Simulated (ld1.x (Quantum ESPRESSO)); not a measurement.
# lutetium (Lu): ultrasoft pseudisation with LDA (PZ), scalar-relativistic reference atom.

```json
{
  "Element": "lutetium (Lu)",
  "Generator": "ld1.x (Quantum ESPRESSO) 7.5",
  "Type": "ultrasoft",
  "Functional": "LDA (PZ)",
  "Relativity": "scalar-relativistic",
  "Frozen core": "[Kr] 4d10",
  "Valence charge": "25",
  "Reference configuration": "4f14 5s2 5p6 5d1.5 6s1.5 6p0",
  "Partial waves": "5s (bound): rcut 1.50, rcutus 1.65 bohr; 6s (bound): rcut 1.50, rcutus 1.65 bohr; 5p (bound): rcut 1.85, rcutus 2.15 bohr; 6p (bound, empty): rcut 1.85, rcutus 2.15 bohr; 5d (bound): rcut 3.15, rcutus 3.55 bohr; 5d channel at 2.35 Ry: rcut 3.15, rcutus 3.55 bohr; 4f (bound): rcut 1.20, rcutus 1.35 bohr; 4f channel at -0.3 Ry: rcut 1.20, rcutus 1.35 bohr",
  "Local potential": "all-electron potential smoothed inside 1.35 bohr (lloc = -2)",
  "Core correction": "none",
  "Augmentation charge": "built from norm-conserving waves at rcut, not smoothed further"
}
```

All-electron outer shells of the reference configuration (LDA (PZ), scalar-relativistic, ld1.x):

| shell | level (eV) | outermost node (bohr) | outermost maximum (bohr) |
| --- | --- | --- | --- |
| 4p | -356.92 | 0.25 | 0.47 |
| 4d | -191.16 | 0.23 | 0.48 |
| 5s | -60.61 | 0.57 | 1.04 |
| 5p | -31.24 | 0.61 | 1.19 |
| 4f | -9.25 | – | 0.47 |
| 6s | -4.67 | 1.42 | 3.04 |
| 5d | -1.66 | 0.68 | 1.89 |
| 6p | -1.37 | 1.74 | 4.37 |

Calculated quality:

```json
{"Largest excitation error": "-2450 meV (all-electron minus pseudo) for 4f14 5s2 5p5 5d1 6s2 6p0, out of 7 test configurations", "Lowest eigenvalue of the overlap operator": "0.15 (p channel)"}
```

A Bessel basis up to 400 Ry misses an occupied level by 0.72 Ry, so cutoffs and ghosts were not judged. The potential misses its own reference levels by up to 0.8 eV.

Generation and tests took about 5.5 s on one core of a shared server CPU.
